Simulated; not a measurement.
Reactions of CH7FSSi2, SMILES `C[Si](F)([SiH3])S`.

Isolated molecules relaxed with PBE0-D4/def2-TZVP; ΔE leaves out vibrations. CCSD(T)/CBS is the MP2 limit (def2-TZVPP, def2-QZVPP) plus CCSD(T) − MP2 in def2-TZVPP, frozen cores. This one scheme is used for every species, atoms too. Open shells (•) are unrestricted, without spin–orbit coupling. Spin–orbit coupling would lower the free atoms: a little for C, F, S, Si. Bonds to Se are less sure, by a few kJ/mol each and by 10 to 20 or more in all where they break to atoms, as the def2 sets lack core-valence functions. Scalar relativity is left out up to krypton. Each species was taken in one conformer, which may not be the lowest.

Order these by ΔE at CCSD(T)/CBS, lowest first. (An estimate is asked.)
A. `C[Si](F)([SiH3])S` → C• + F• + 7 H• + S• + 2 Si•
B. `C[Si](F)([SiH3])S` + H₂O → `O[Si](F)([SiH3])S` + CH₄
C. `C[Si](F)([SiH3])S` + CH₄ → `C[Si](C)(F)S` + SiH₄
D. `C[Si](F)([SiH3])S` + `OC(F)[SeH]` → `C[SiH](F)S` + `OC(F)([SiH3])[SeH]`
E. `C[Si](F)([SiH3])S` + H₂S → `C[Si](F)(S)S` + SiH₄
F. `C[Si](F)([SiH3])S` + H–F → `C[Si](F)(F)[SiH3]` + H₂S
G. `C[Si](F)([SiH3])S` → `[CH2]` (triplet) + `F[SiH]([SiH3])S`
H. `C[Si](F)([SiH3])S` → `C[Si]F` + `[SiH3]S`

B (-104.4 kJ/mol), F (-79.8 kJ/mol), E (-70.6 kJ/mol), C (-3.7 kJ/mol), D (+26.5 kJ/mol), H (+206.5 kJ/mol), G (+488.3 kJ/mol), A (+4122.8 kJ/mol).

Largest T1 diagnostic: 0.014, for `C[Si]F`.

Wall-clock times of runs on species here (2 to 12 atoms): PBE0-D4/def2-TZVPP single point (17 runs), 0.15 to 12 s each; PBE0-D4/def2-TZVP relaxation (17 runs), 0.6 s to 2 min each; MP2/def2-QZVPP single point (10 runs), 5.5 to 69 s each; CCSD(T)/def2-TZVPP single point (17 runs), 0.25 s to 5.4 min each. They ran on 2 to 4 threads of various AMD EPYC, Arm Neoverse and Intel Xeon processors (where recorded). Some hosts were shared, and the program was a development build.
